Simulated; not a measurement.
Someone proposes this structure and relaxes it. ScO(OH), start shape: bent 120.

```xyz
4

Sc     0.7870     0.0000    -0.7565
O      2.7126     0.0000     0.3553
O     -1.3525     0.0000     0.4788
H     -2.1471     0.0000    -0.0776
```
Charge 0, spin multiplicity 1.

**Question.** Describe the outcome of relaxing it with PBE-D3(BJ)/def2-TZVP, restricted.

**Answer.** After 15 energy evaluations the energy has fallen by 93.3 kcal/mol and the intended bonds are there, in a shape that is bent, 119°. The end point (Cs): minimum.

Final distances Sc1–O2 1.698 Å, Sc1–O3 1.925 Å; angles at Sc1 119°.

Bonds are judged by distance (1.2 times the sum of covalent radii, 1.32 for bridging hydrogen, 1.5 where pieces are held stiffly; atoms across a flat four-ring of two O, N, S or halogen bridges, and doubly bridged s-block atoms, are not joined).
